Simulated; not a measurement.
The numbers below are computed, except where a source is named.
All-electron atom: Cf2.25+ in [Xe] 4f14 5d10 5f10 6s(up 1, down 0.75) 6p6 (fractional occupations, a model configuration).

Level of theory: scalar-relativistic Kohn-Sham, PBE, spin-polarised, spherical densities, finite nucleus; open shells are filled with parallel spins first (spin-orbit coupling, left out, can overturn this in heavy ions); Fermi nuclear charge, rms radius 5.84 fm (estimated from 0.836 A^(1/3) + 0.57 fm) (a radial shooting solver on a logarithmic mesh with Libxc functionals).

Energy parts (hartree):
total: -32911.6902
kinetic: 39782.4944
electron-nucleus: -84246.4591
Hartree: 12081.7993
exchange-correlation: -529.5248

Orbitals (lengths in bohr, moments of r in powers of bohr; r(max) is where P^2 peaks; r(90%) holds 90 % of the orbital's charge):
orbital  occ.  eigenvalue (hartree)  r(90%)    r(max)      <r>       <r^4>
1s up       1             -4979.677  0.0231  0.007212  0.01240   1.389e-07
1s down     1             -4979.677  0.0231  0.007212  0.01240   1.389e-07
2s up       1             -954.9379  0.0815   0.04370  0.05199  0.00001840
2s down     1             -954.9369  0.0815   0.04370  0.05199  0.00001840
2p up       3             -774.8769  0.0809   0.03806  0.04935  0.00001794
2p down     3             -774.8759  0.0809   0.03806  0.04935  0.00001794
3s up       1             -246.3970   0.198    0.1242   0.1343   0.0006471
3s down     1             -246.3777   0.198    0.1242   0.1343   0.0006470
3p up       3             -197.1302   0.210    0.1286   0.1400   0.0008122
3p down     3             -197.1098   0.210    0.1286   0.1400   0.0008121
3d up       5             -158.3957   0.198    0.1055   0.1278   0.0006331
3d down     5             -158.3796   0.198    0.1055   0.1278   0.0006329
4s up       1             -65.49150   0.413    0.2757   0.2889     0.01265
4s down     1             -65.47888   0.413    0.2758   0.2890     0.01265
4p up       3             -49.43443   0.453    0.2978   0.3140     0.01816
4p down     3             -49.42387   0.453    0.2978   0.3140     0.01816
4d up       5             -34.68739   0.479    0.3003   0.3247     0.02241
4d down     5             -34.67556   0.479    0.3003   0.3246     0.02239
4f up       7             -19.58659   0.485    0.2577   0.3156     0.02338
4f down     7             -19.56792   0.485    0.2577   0.3156     0.02333
5s up       1             -15.42229   0.831    0.5639   0.5899      0.2111
5s down     1             -15.36366   0.830    0.5634   0.5891      0.2099
5p up       3             -10.31974   0.948    0.6300   0.6677      0.3559
5p down     3             -10.24438   0.946    0.6292   0.6665      0.3535
5d up       5              -5.33815    1.12    0.7044   0.7740      0.6957
5d down     5              -5.24848    1.12    0.7030   0.7725      0.6927
6s up       1              -2.75055    1.84     1.186    1.297       5.071
6s down  0.75              -2.66456    1.86     1.189    1.305       5.232
6p up       3              -1.55608    2.35     1.436    1.625       13.20
6p down     3              -1.49426    2.38     1.447    1.646       14.02
5f up       7              -0.83697    1.86    0.8710    1.158       5.794
5f down     3              -0.74806    1.92    0.8697    1.183       6.804

The highest occupied level is 5f down at -20.356 eV. The electron density at the nucleus is 1.149e+07 e/bohr^3 (large components only). Summed over all electrons, <r^2> = 52.71 bohr^2, which gives a Langevin (diamagnetic) susceptibility term of -41.7 x 10^-6 cm^3/mol.

Run time: the run behind this took 0.27 s of wall time on one thread (processor not recorded).
